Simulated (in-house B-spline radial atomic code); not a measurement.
Whole-atom quantities along the 90-electron series, configuration [Rn] 5f4. Breit and QED terms are first order and not part of the total energy; the density at the nucleus is averaged over the nuclear charge. Computed with a radial B-spline atomic code at the basis-set limit: Dirac-Hartree-Fock, average of the configuration, finite nuclei.

For ions that NIST doesn't list, the configuration is carried over from the isoelectronic series.

| ion | Z | E/Z² (Eh) | Σ<r²> (bohr²) | n(0)/Z³ (bohr⁻³) | Lamb diamagnetic shielding (ppm) | repulsion over attraction | Breit energy (eV) | self-energy (eV) | vacuum polarisation (eV) | Dirac less non-relativistic energy (Eh) |
| --- | --- | --- | --- | --- | --- | --- | --- | --- | --- | --- |
| U2+ | 92 | -3.3142 | 58.178 | 6.92 | 13953.4 | 0.13795 | 995.46 | 921.8 | -217.41 | -2387.73 |
| Np3+ | 93 | -3.3351 | 51.665 | 7.3563 | 14221.8 | 0.13683 | 1035.57 | 966.24 | -231.83 | -2515.5 |
| Pu4+ | 94 | -3.356 | 46.927 | 7.6198 | 14491.9 | 0.13566 | 1076.84 | 1012.72 | -246.59 | -2647.83 |
| Am5+ | 95 | -3.377 | 43.119 | 8.0098 | 14767.1 | 0.13444 | 1119.53 | 1061.37 | -262.66 | -2786.96 |
| Cm6+ | 96 | -3.3982 | 39.925 | 8.515 | 15047.9 | 0.13317 | 1163.68 | 1112.28 | -280.11 | -2933.1 |
| Bk7+ | 97 | -3.4194 | 37.183 | 8.9737 | 15332.6 | 0.13189 | 1209.18 | 1165.47 | -298.47 | -3085.37 |
| Cf8+ | 98 | -3.4407 | 34.787 | 9.4335 | 15622.2 | 0.13059 | 1256.14 | 1221.04 | -317.97 | -3244.36 |
| Es9+ | 99 | -3.4622 | 32.67 | 9.9464 | 15917.5 | 0.12927 | 1304.63 | 1279.14 | -338.87 | -3410.74 |
| Fm10+ | 100 | -3.4837 | 30.779 | 10.46 | 16218 | 0.12793 | 1354.66 | 1339.9 | -361.06 | -3584.42 |
| Md11+ | 101 | -3.5054 | 29.077 | 11.042 | 16525 | 0.12658 | 1406.34 | 1403.52 | -384.92 | -3766.23 |
| No12+ | 102 | -3.5273 | 27.535 | 11.664 | 16838.5 | 0.12521 | 1459.71 | 1470.19 | -410.44 | -3956.3 |
| Lr13+ | 103 | -3.5494 | 26.13 | 12.267 | 17157.9 | 0.12383 | 1514.75 | 1540.08 | -437.46 | -4154.47 |
| Rf14+ | 104 | -3.5716 | 24.845 | 12.974 | 17485.2 | 0.12244 | 1571.66 | 1613.52 | -466.66 | -4362.14 |
| Db15+ | 105 | -3.594 | 23.662 | 13.732 | 17820.2 | 0.12104 | 1630.45 | 1690.77 | -497.95 | -4579.23 |
| Sg16+ | 106 | -3.6167 | 22.571 | 14.543 | 18163.1 | 0.11962 | 1691.18 | 1772.15 | -531.49 | -4806.2 |
| Bh17+ | 107 | -3.6396 | 21.561 | 15.414 | 18514.6 | 0.1182 | 1753.95 | 1858 | -567.45 | -5043.51 |
| Hs18+ | 108 | -3.6628 | 20.622 | 16.378 | 18875.6 | 0.11676 | 1818.86 | 1947.51 | -606.22 | -5291.92 |

Question: With what power of Z does the column «vacuum polarisation (eV)» change over this range?

Answer: A fit of the logarithm of its size against log Z from Z = 92 to 108 has slope 6.38.

Timing: 34 timed runs behind this needed 0.08 to 3.6 s of wall time each (median 0.68 s), on one thread (processor not recorded).
